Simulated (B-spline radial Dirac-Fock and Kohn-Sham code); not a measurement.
Core and valence levels of Lr³⁺

System: Lr³⁺ in the configuration [Rn] 5f12 6d2 (not the ground configuration); nuclear rms radius 5.9465 fm (A = 266).

These are calculated numbers from a radial B-spline solver; the model is ΔSCF Dirac-Fock with Breit, self-energy and vacuum polarisation, finite nucleus, configuration average. No correlation. Energies are counted from the vacuum level. Subshells whose hole state is unreliable or did not converge are left out.

All terms are in eV, carry their sign (relaxation lowers the binding energy) and add up to the binding energy; ⟨r⟩ is the mean radius of the orbital in the initial state.

```tsv
subshell	−ε (Koopmans)	relaxation	Breit	QED	binding energy	⟨r⟩ (bohr)
K	154225.7	-117.91	-718.62	-385.77	153003.4	0.011
L1	30374.1	-70.78	-95.12	-69.03	30139.1	0.047
L2	29395.2	-77.65	-158.05	-9.83	29149.7	0.037
L3	22559.2	-68.74	-75.61	-9.92	22405.0	0.049
M1	8059.8	-41.31	-19.82	-16.08	7982.6	0.123
M2	7608.7	-43.28	-33.15	-2.79	7529.5	0.115
M3	5974.3	-38.35	-14.83	-2.82	5918.3	0.136
M4	5281.8	-42.58	-13.98	0.98	5226.2	0.117
M5	4977.5	-41.07	-9.31	0.28	4927.4	0.123
N1	2263.1	-20.78	-4.90	-4.45	2233.0	0.265
N2	2050.7	-21.12	-8.30	-0.68	2020.6	0.262
N3	1596.2	-18.51	-3.15	-0.72	1573.8	0.301
N4	1264.2	-19.06	-2.59	0.29	1242.8	0.294
N5	1184.6	-18.34	-1.40	0.11	1164.9	0.305
O1	578.6	-9.19	-1.20	-1.21	567.0	0.539
O2	487.2	-8.89	-2.00	-0.15	476.2	0.554
O3	367.3	-7.32	-0.61	-0.16	359.2	0.633
O4	231.6	-6.53	-0.38	0.09	224.8	0.687
O5	213.4	-6.10	-0.12	0.04	207.2	0.714
O6,7	58.14	-4.03	0.15	0.05	54.30	0.940
P1	118.7	-2.10	-0.23	-0.26	116.1	1.168
P2	87.33	-1.81	-0.35	-0.03	85.14	1.267
P3	64.86	-1.14	-0.08	-0.02	63.62	1.501
P4,5	31.57	-0.38	0.00	0.01	31.20	2.144
```

For the deepest level, K (1s), the Breit terms make up -0.470 % of the binding energy, QED -0.252 % and orbital relaxation -0.077 %.

Spin-orbit splittings: 2p 6744.7 eV, 3p 1611.1 eV, 3d 298.8 eV, 4p 446.8 eV, 4d 77.90 eV, 5p 116.9 eV, 5d 17.52 eV.
